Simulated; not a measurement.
Values are calculated unless marked as measured or tabulated.
Ionisation of neutral actinium, [Rn] 6d1 7s2, to [Rn] 7s2 as the strength of local exchange is varied. Code: a radial shooting solver on a logarithmic mesh with Libxc functionals. Model: scalar-relativistic Kohn-Sham, Slater X-alpha exchange (alpha = 2/3 is LDA exchange), no correlation, spin-unpolarised, spherical densities, finite nucleus; Fermi nuclear charge, rms radius 5.6697 fm.

| alpha | E(Ac) (hartree) | exchange (hartree) | IE (eV) | -e of the level emptied (eV) | <r> of it (bohr) |
|---|---|---|---|---|---|
| 0.57 | -25607.4776 | -360.1532 | 3.618 | 0.986 (6d) | 3.946 |
| 0.667 | -25669.2923 | -422.4569 | 4.277 | 1.489 (6d) | 3.690 |
| 0.7 | -25690.3559 | -443.7201 | 4.513 | 1.675 (6d) | 3.617 |
| 0.756 | -25726.1398 | -479.8809 | 4.926 | 2.006 (6d) | 3.504 |
| 0.903 | -25820.3083 | -575.2691 | 6.086 | 2.969 (6d) | 3.260 |
| 0.996 | -25880.0605 | -635.9652 | 6.874 | 3.642 (6d) | 3.133 |
| 1.023 | -25897.4336 | -653.6372 | 7.111 | 3.847 (6d) | 3.099 |

NIST Atomic Spectra Database: 5.380 eV (measured). The Delta-SCF value meets it near alpha = 0.81. Spin polarisation and multiplet splitting are left out, so open shells lie too high by an amount that depends on their filling. Spin-orbit splitting is averaged out at the scalar-relativistic level.

Beside tabulated values, note that spin-unpolarised runs miss the spin-polarisation part of the exchange energy of open shells, and scalar-relativistic runs lack spin-orbit coupling.

Run times: 14 timed runs behind this took 0.14 to 0.15 s of wall time each (median 0.14 s), on one thread (processor not recorded).
